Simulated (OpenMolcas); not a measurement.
Cr2+: moving the ligands

Cr2+ with 3 ligands (cyanide (C-bound)) in trigonal planar coordination (D3h) at 1.91 Å. A charge of +0.333 e stands 2.4 Å behind each ligand. Ligand basis ANO-RCC-VDZP.
```
Cr    0.0000    0.0000    0.0000
C     1.9100    0.0000    0.0000
N     3.0700    0.0000    0.0000
C    -0.9550    1.6541    0.0000
N    -1.5350    2.6587    0.0000
C    -0.9550   -1.6541    0.0000
N    -1.5350   -2.6587    0.0000
```

```json
{
 "Program": "OpenMolcas",
 "Method": "CASSCF",
 "Basis": "ANO-RCC-VDZP [5s4p2d1f]",
 "Scalar Hamiltonian": "DKH2, point nucleus",
 "Active space": "4 electrons in 5 orbitals (3d)",
 "State averaging": "2S+1 = 5 even, 5 roots; 2S+1 = 3 even, 45 roots; 2S+1 = 1 even, 50 roots",
 "Spin-orbit coupling": "RASSI with atomic mean-field integrals over the reference wave functions"
}
```

Runs around this geometry, states (labels of D3, the rotations of D3h). Energies in cm-1 above the lowest state or level, χT in cm3 K/mol.

| R (Å) | Ground state | First state of that spin | First gap with spin-orbit (degeneracies) | χT at 300 K | First state of another spin |
| --- | --- | --- | --- | --- | --- |
| 1.82 | 5E | 7851 | 84.8 (2, 2) | 2.694 | 3E 16703 |
| 1.91 | 5E | 7349 | 97.1 (2, 2) | 2.610 | 3E 17567 |
| 2.03 | 5E | 6644 | 107.9 (2, 2) | 2.530 | 3E 18448 |

An orbital doublet at a regular site is open to a Jahn-Teller distortion, which this geometry leaves out. Without dynamic correlation the repulsion within the d shell is too large (B by tens of per cent), so at a given field states of lower spin stand too high. CASSCF with metal d orbitals alone favours high spin, so a ground state of lower spin is not ruled out. Ligand-to-metal charge-transfer states are missing. With cyanide B can be far above the real value. With no ligand orbital active B as a rule stays too high, so bands that hang on it stand too high and its fall with covalency is understated. No π* orbital is active, which lowers the field, and the bond length is a model value, so 10Dq can be off either way by tens of per cent, and charge-transfer states below the high d-d states are missing. The least metal-like active orbital is 77 % on the metal (Löwdin) and no ligand orbital is active, so the numbers are rough (holds for R = 1.82). The least metal-like active orbital is 83 % on the metal (Löwdin) and no ligand orbital is active, so the numbers are rough (holds for R = 1.91). No measured value stands beside these numbers; the geometry is a model, was not optimised and need not be the one that this ion takes.

Cost: 3 timed runs behind this (inputs of 7 atoms) needed 45 to 49 s of wall time each, on one thread of Arm Neoverse V2. Launch command: `OMP_NUM_THREADS=1 MOLCAS_MEM=2457 MOLCAS_PROJECT=a pymolcas a.inp > a.log`. The hosts were shared with other jobs.
